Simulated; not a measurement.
Reactions of C₂H₅BCl₂O, SMILES `CCOB(Cl)Cl`.

Isolated molecules relaxed with PBE0-D4/def2-TZVP; ΔE leaves out vibrations. CCSD(T)/CBS adds triple-zeta CCSD(T) − MP2 to the extrapolated MP2 energy (def2 sets, frozen cores). This one scheme is used for every species. For Br, Ge outer-core shells are correlated without core-valence functions, which leaves a few kJ/mol of doubt a bond. Scalar relativity is left out up to krypton. Each species was taken in one conformer, which may not be the lowest.

Problem. Order these by ΔE at CCSD(T)/CBS, lowest first. (Best estimate.)
A. `CCOB(Cl)Cl` + `C[O][GeH]([OH])[O]C` → `CC[O][GeH]([O]C)[O]C` + `OB(Cl)Cl`
B. `CCOB(Cl)Cl` + `CC(O)(O)F` → `CCOB(C)Cl` + `OC(O)(F)Cl`
C. `CCOB(Cl)Cl` + `O=CO` → `CCC(=O)O` + `OB(Cl)Cl`
D. `CCOB(Cl)Cl` + HBr → `ClB(Cl)Br` + ethanol
E. `CCOB(Cl)Cl` + `CO[Si](N)(F)Cl` → `CN[Si](F)(Cl)OC` + `COB(Cl)Cl`

Solution. C (-0.69 eV), A (+0.11 eV), E (+0.59 eV), D (+0.76 eV), B (+1.21 eV).

Largest T1 diagnostic: 0.016, for `O=CO`.

Wall-clock times of runs on species here: PBE0-D4/def2-TZVP vibrational analysis (9 runs), 3.5 s to 2.9 min each. They ran on 2 to 4 threads of various AMD EPYC and Arm Neoverse processors (where recorded). Some shared hosts; development build.
